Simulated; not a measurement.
Problem. The mean radii <r> (bohr) of the occupied orbitals of an atom or ion are listed with their occupations. Calculated with a radial shooting solver on a logarithmic mesh with Libxc functionals: scalar-relativistic Kohn-Sham, BLYP, spin-polarised, spherical densities, finite nucleus; Fermi nuclear charge, rms radius of each element as measured or else 0.836 A^(1/3) + 0.57 fm.

| orbital | occ. | <r> |
|---|---|---|
| 1s up | 1 | 0.01504 |
| 1s down | 1 | 0.01504 |
| 2s up | 1 | 0.06321 |
| 2s down | 1 | 0.06321 |
| 2p up | 3 | 0.05794 |
| 2p down | 3 | 0.05793 |
| 3s up | 1 | 0.1612 |
| 3s down | 1 | 0.1612 |
| 3p up | 3 | 0.1633 |
| 3p down | 3 | 0.1632 |
| 3d up | 5 | 0.1475 |
| 3d down | 5 | 0.1475 |
| 4s up | 1 | 0.3239 |
| 4s down | 1 | 0.3239 |
| 4p up | 3 | 0.3363 |
| 4p down | 3 | 0.3364 |
| 4d up | 1 | 0.3332 |

Name the element and its charge. Open shells, if any, are filled with parallel spins first.

Solution. Z = 86, radon, charge +49: Rn49+ in [Kr] 4d1. The 1s radius gives Z: for a bare nucleus <r> = (2 gamma + 1)/(2Z) with gamma = sqrt(1 - (Z/c)^2), 0.01487 bohr for Z = 86, and screening makes it slightly larger (0.01504 here). The occupations add up to 37, and the charge is Z minus that.

Time and hardware: the calculation behind this took 0.21 s (wall time) on one thread (processor not recorded).
